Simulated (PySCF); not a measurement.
**Question.** Write Cartesian coordinates for `O=C1C=CC[SiH2]1` as optimised with PBE0-D3(BJ)/def2-SVP.

**Answer.** 
```xyz
12
C4H6OSi angstrom
O      2.2156    1.5210   -0.4615
C      1.2080    0.8831   -0.2574
C     -0.1387    1.4678   -0.0513
C     -1.1459    0.6038    0.1794
C     -0.8969   -0.8819    0.2195
Si     0.9620   -1.0432   -0.1315
H     -0.2693    2.5535   -0.0862
H     -2.1666    0.9688    0.3447
H     -1.5276   -1.3987   -0.5236
H     -1.1927   -1.2935    1.1997
H      1.2644   -1.7357   -1.4178
H      1.7384   -1.6667    0.9784
```

Any rigid rotation of these coordinates is as good. Atoms count from 1 in this order. The C–Si distances run from 1.899 Å (C5–Si6, drawn single) to 1.946 Å (C2–Si6, drawn single), a spread of 0.047 Å. The 5-membered ring C2–C3–C4–C5–Si6 has internal angles of 93.0° to 120.9° (sum 540°, against 540° for a flat polygon); it is planar, 0.01 Å rms from its mean plane, widest ring torsion 1°. The 6 heavy atoms lie in one plane (0.008 Å rms). The 3 C–C bonds span 1.347 Å (C3=C4, drawn double) to 1.507 Å (C4–C5, drawn single), a spread of 0.160 Å.

Bonds between heavy atoms (Å): O1=C2 1.210, C2–C3 1.483, C3=C4 1.347, C4–C5 1.507, C5–Si6 1.899, C2–Si6 1.946.

Method: PBE0-D3(BJ)/def2-SVP geometry optimisation, gas phase (PySCF).

Not checked by PBE0-D3(BJ)/def2-SVP frequencies.

On an Arm Neoverse V1 with one thread, no GPU, shared host with 64 logical CPUs at a one-minute load of 20, this took 62 s of wall time and 0.49 GiB of memory at its peak. These figures are those of the optimisation.
